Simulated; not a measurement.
`C[O][In]([Cl])[Br]` and `C[O][In]([F])[Cl]` differ in one atom or group.

PBE0-D4/def2-TZVP geometries, multiplicity 1. Each molecule was computed in one conformer, which needn't be the lowest.

Elements past krypton have def2 core potentials. Scalar relativity is left out up to krypton.

```tsv
property	`C[O][In]([Cl])[Br]`
HOMO–LUMO gap (ωB97M-V/def2-TZVPP) / eV	9.93
size of the dipole moment (ωB97M-V/def2-TZVPP) / D	1.44
LUMO energy (B3LYP/def2-TZVPP) / eV	-2.86
LUMO energy (PBE/def2-TZVPP) / eV	-3.42
HOMO energy (PBE0/def2-TZVPP) / eV	-8.17
zero-point energy (PBE0-D4/def2-TZVP) / kJ/mol	113.0
```

(1) Give the same properties after the change, and the shifts. (Best estimate.)

Answers

(1) The program gave:
```tsv
property	`C[O][In]([F])[Cl]`	shift
HOMO–LUMO gap (ωB97M-V/def2-TZVPP) / eV	10.06	0.13
size of the dipole moment (ωB97M-V/def2-TZVPP) / D	1.43	-0.01
LUMO energy (B3LYP/def2-TZVPP) / eV	-2.95	-0.09
LUMO energy (PBE/def2-TZVPP) / eV	-3.51	-0.09
HOMO energy (PBE0/def2-TZVPP) / eV	-8.31	-0.14
zero-point energy (PBE0-D4/def2-TZVP) / kJ/mol	115.5	2.5
```

With PBE0 the HOMO falls by 0.14 eV and the LUMO falls by 0.05 eV, so the gap widens by about 0.09 eV. PBE moves the HOMO by -0.10 eV and ωB97M-V by -0.15 eV. Dipoles are sizes alone; their direction can turn.

B3LYP here is the variant with VWN-RPA as its local correlation; programs differ in this.

Spin–orbit coupling is left out; it splits and shifts lone-pair levels of the heavy atoms by tenths of an eV.

Wall times of runs on species here (8 atoms): PBE0-D4/def2-TZVPP single point (2 runs), 2.7 to 8 s each on 2 to 4 threads; PBE0-D4/def2-TZVP vibrational analysis (2 runs), 2 to 2.2 min each on 2 to 4 threads, plus one NVIDIA H100 GPU for one of the runs. They ran on AMD EPYC 7R13 or Arm Neoverse V1. The hosts and some GPUs were shared, and the program was a development build.
